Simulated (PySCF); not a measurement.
Isomers of C3H8O2SSi.

All values: PBE0/pcSseg-1 (PySCF) at GFN2-xTB geometries, gas phase, one conformer each.

(1) Rank by dipole moment, highest first.
A. `[CH3:1][C:2](=[S:3])[O:4][CH2:5][O:6][SiH3:7]` with C1–C2–O4–C5 -179°, C2–O4–C5–O6 179°, O4–C5–O6–Si7 0°
B. `[CH3:1][S:2][Si@H:3]([OH:4])[CH2:5][CH:6]=[O:7]` with C1–S2–Si3–O4 -51°, S2–Si3–O4–H -142°, S2–Si3–C5–C6 170°, Si3–C5–C6–O7 -65°
C. `[CH3:1][S:2][SiH:3]1[O:4][CH2:5][CH2:6][O:7]1` with C1–S2–Si3–O4 -174°, S2–Si3–O4–C5 -128°, Si3–O4–C5–C6 -1°, O4–C5–C6–O7 12°, C5–C6–O7–Si3 -17°
D. `[OH:1][SiH:2]([OH:3])[S:4][CH:5]1[CH2:6][CH2:7]1` with H–O1–Si2–O3 -163°, O1–Si2–O3–H 33°, O1–Si2–S4–C5 -173°, Si2–S4–C5–C6 -93°
E. `[CH3:1][O:2][Si@@H:3]([SH:4])[CH2:5][CH:6]=[O:7]` with C1–O2–Si3–S4 50°, O2–Si3–S4–H 170°, O2–Si3–C5–C6 176°, Si3–C5–C6–O7 10°
F. `[CH3:1][S:2][SiH2:3][O:4][C:5]([CH3:6])=[O:7]` with C1–S2–Si3–O4 180°, S2–Si3–O4–C5 180°, Si3–O4–C5–C6 180°

(2) Rank by LUMO energy, highest first.
A. `[CH3:1][O:2][Si@@H:3]([SH:4])[CH2:5][CH:6]=[O:7]` with C1–O2–Si3–S4 50°, O2–Si3–S4–H 170°, O2–Si3–C5–C6 176°, Si3–C5–C6–O7 10°
B. `[CH3:1][C:2](=[S:3])[O:4][CH2:5][O:6][SiH3:7]` with C1–C2–O4–C5 -179°, C2–O4–C5–O6 179°, O4–C5–O6–Si7 0°
C. `[CH3:1][S:2][SiH:3]1[O:4][CH2:5][CH2:6][O:7]1` with C1–S2–Si3–O4 -174°, S2–Si3–O4–C5 -128°, Si3–O4–C5–C6 -1°, O4–C5–C6–O7 12°, C5–C6–O7–Si3 -17°
D. `[CH3:1][S:2][SiH2:3][O:4][C:5]([CH3:6])=[O:7]` with C1–S2–Si3–O4 180°, S2–Si3–O4–C5 180°, Si3–O4–C5–C6 180°
E. `[CH3:1][S:2][Si@H:3]([OH:4])[CH2:5][CH:6]=[O:7]` with C1–S2–Si3–O4 -51°, S2–Si3–O4–H -142°, S2–Si3–C5–C6 170°, Si3–C5–C6–O7 -65°
F. `[OH:1][SiH:2]([OH:3])[S:4][CH:5]1[CH2:6][CH2:7]1` with H–O1–Si2–O3 -163°, O1–Si2–O3–H 33°, O1–Si2–S4–C5 -173°, Si2–S4–C5–C6 -93°

(3) Rank by HOMO energy, lowest first.
A. `[CH3:1][O:2][Si@@H:3]([SH:4])[CH2:5][CH:6]=[O:7]` with C1–O2–Si3–S4 50°, O2–Si3–S4–H 170°, O2–Si3–C5–C6 176°, Si3–C5–C6–O7 10°
B. `[CH3:1][C:2](=[S:3])[O:4][CH2:5][O:6][SiH3:7]` with C1–C2–O4–C5 -179°, C2–O4–C5–O6 179°, O4–C5–O6–Si7 0°
C. `[CH3:1][S:2][Si@H:3]([OH:4])[CH2:5][CH:6]=[O:7]` with C1–S2–Si3–O4 -51°, S2–Si3–O4–H -142°, S2–Si3–C5–C6 170°, Si3–C5–C6–O7 -65°

Answers

(1) E (2.61 D), A (2.29 D), C (1.89 D), B (1.62 D), F (0.78 D), D (0.23 D).

(2) F (0.44 eV), C (0.19 eV), D (-0.08 eV), A (-0.98 eV), E (-1.30 eV), B (-1.49 eV).

(3) A (-7.21 eV), C (-7.00 eV), B (-6.74 eV).

All values together:

| SMILES | μ (D) | HOMO (eV) | LUMO (eV) | lowest IAO charge (e) | highest IAO charge (e) | lowest Hirshfeld charge (e) | highest Hirshfeld charge (e) |
| --- | --- | --- | --- | --- | --- | --- | --- |
| C[C@H]([SiH2]S)C(=O)O | 3.24 | -7.22 | -0.30 | -0.490 (O) | +0.709 (Si) | -0.261 (O) | +0.322 (Si) |
| CS[SiH]1OCCO1 | 1.89 | -7.09 | 0.19 | -0.653 (O) | +1.235 (Si) | -0.245 (O) | +0.423 (Si) |
| CC(=S)OCO[SiH3] | 2.29 | -6.74 | -1.49 | -0.621 (O) | +0.859 (Si) | -0.220 (O) | +0.369 (Si) |
| CS[SiH2]OC(C)=O | 0.78 | -6.99 | -0.08 | -0.591 (O) | +0.929 (Si) | -0.249 (O) | +0.362 (Si) |
| CO[Si@@H](S)CC=O | 2.61 | -7.21 | -0.98 | -0.637 (O) | +1.081 (Si) | -0.227 (O) | +0.385 (Si) |
| O[SiH](O)SC1CC1 | 0.23 | -6.76 | 0.44 | -0.792 (O) | +1.265 (Si) | -0.307 (O) | +0.430 (Si) |
| CS[Si@H](O)CC=O | 1.62 | -7.00 | -1.30 | -0.802 (O) | +1.083 (Si) | -0.305 (O) | +0.391 (Si) |

Conformers: `[CH3:1][C@H:2]([SiH2:3][SH:4])[C:5](=[O:6])[OH:7]` with C1–C2–Si3–S4 177°, C2–Si3–S4–H 24°, C1–C2–C5–O6 -164°, C2–C5–O7–H 177°; `[CH3:1][S:2][SiH:3]1[O:4][CH2:5][CH2:6][O:7]1` with C1–S2–Si3–O4 -174°, S2–Si3–O4–C5 -128°, Si3–O4–C5–C6 -1°, O4–C5–C6–O7 12°, C5–C6–O7–Si3 -17°; `[CH3:1][C:2](=[S:3])[O:4][CH2:5][O:6][SiH3:7]` with C1–C2–O4–C5 -179°, C2–O4–C5–O6 179°, O4–C5–O6–Si7 0°; `[CH3:1][S:2][SiH2:3][O:4][C:5]([CH3:6])=[O:7]` with C1–S2–Si3–O4 180°, S2–Si3–O4–C5 180°, Si3–O4–C5–C6 180°; `[CH3:1][O:2][Si@@H:3]([SH:4])[CH2:5][CH:6]=[O:7]` with C1–O2–Si3–S4 50°, O2–Si3–S4–H 170°, O2–Si3–C5–C6 176°, Si3–C5–C6–O7 10°; `[OH:1][SiH:2]([OH:3])[S:4][CH:5]1[CH2:6][CH2:7]1` with H–O1–Si2–O3 -163°, O1–Si2–O3–H 33°, O1–Si2–S4–C5 -173°, Si2–S4–C5–C6 -93°; `[CH3:1][S:2][Si@H:3]([OH:4])[CH2:5][CH:6]=[O:7]` with C1–S2–Si3–O4 -51°, S2–Si3–O4–H -142°, S2–Si3–C5–C6 170°, Si3–C5–C6–O7 -65°.

Cost: 7 timed runs behind this (PBE0/pcSseg-1 NMR shielding; inputs of 15 atoms) took 21 to 52 s of wall time each (median 33 s), on one thread of various Arm Neoverse processors (where recorded). Some hosts were shared with other jobs, which can slow a run.
